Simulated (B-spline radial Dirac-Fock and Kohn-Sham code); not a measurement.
These are calculated numbers from a B-spline atomic structure program; the model is ΔSCF Dirac-Fock with Breit, self-energy and vacuum polarisation, finite nucleus, configuration average. Free atoms and ions in their tabulated ground configurations, energies from the vacuum level.

Question: Order these levels by binding energy, lowest first.
A. Eu⁷⁺ 4p3/2
B. Zn⁶⁺ 3s
C. La²⁺ 4s
D. Rb⁶⁺ 3p3/2
E. Bk²⁺ 4f7/2
F. Ru³⁺ 3d5/2

Answer: B (274.5 eV), C (308.8 eV), F (327.2 eV), D (340.9 eV), A (383.1 eV), E (516.7 eV).

Question: Order these levels by binding energy, lowest first.
A. Au 4s
B. Ba²⁺ 3p3/2
C. Ca⁺ 2s
D. Ag⁵⁺ 3s
E. Ra⁶⁺ 4d5/2
F. Ru 3p3/2

Answer: C (457.6 eV), F (472.0 eV), E (684.5 eV), A (775.0 eV), D (812.6 eV), B (1087.9 eV).

Question: Order these levels by binding energy, lowest first.
A. Gd⁺ 4s
B. Hf⁴⁺ 4d3/2
C. Nd⁵⁺ 4d3/2
D. In³⁺ 4s
E. Ir⁷⁺ 4d5/2
F. Nb²⁺ 3d3/2

Answer: D (169.9 eV), C (199.3 eV), F (232.6 eV), B (276.6 eV), A (407.2 eV), E (415.7 eV).

Question: Order these levels by binding energy, lowest first.
A. Ni⁺ 3p1/2
B. W⁵⁺ 4f7/2
C. Ne 2s
D. Os²⁺ 5p1/2
E. K⁺ 3s
F. Br⁴⁺ 4s

Answer: C (49.44 eV), E (52.40 eV), F (72.06 eV), D (85.77 eV), A (88.08 eV), B (101.7 eV).
